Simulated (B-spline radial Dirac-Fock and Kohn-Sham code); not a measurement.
ΔSCF core binding energies without Breit or QED terms, calculated with a radial atomic solver.

A sound run for polonium as Po³⁺ in the configuration [Xe] 4f14 5d10 6s2 6p1: The ground state converged in 10 iterations, with total energy -22229.04318 Ha, virial ratio 1.85258 and highest orbital energy -33.36 eV. ΔSCF binding energies: K (1s) 93670.3 eV, L3 (2p3/2) 13891.3 eV, M5 (3d5/2) 2723.3 eV.

A second run, with one unsound setting: The ground state had not converged after 2 iterations, with total energy -22228.97249 Ha, virial ratio 1.85373 and highest orbital energy -32.97 eV. ΔSCF binding energies: K (1s) 93718.3 eV, L3 (2p3/2) 13933.9 eV, M5 (3d5/2) 2756.1 eV (not all states converged, so these are not final).

```
iter   energy (Ha)        error
   1   -22227.42013891  2.33e+00
   2   -22228.97249014  9.77e-02
```

**Question.** Which fault fits the second run best?
A. speed of light below Z
B. box too small
C. mesh too coarse
D. too few iterations

**Answer.** D. The input had maxit = 2: maxit ends the run before self-consistency.
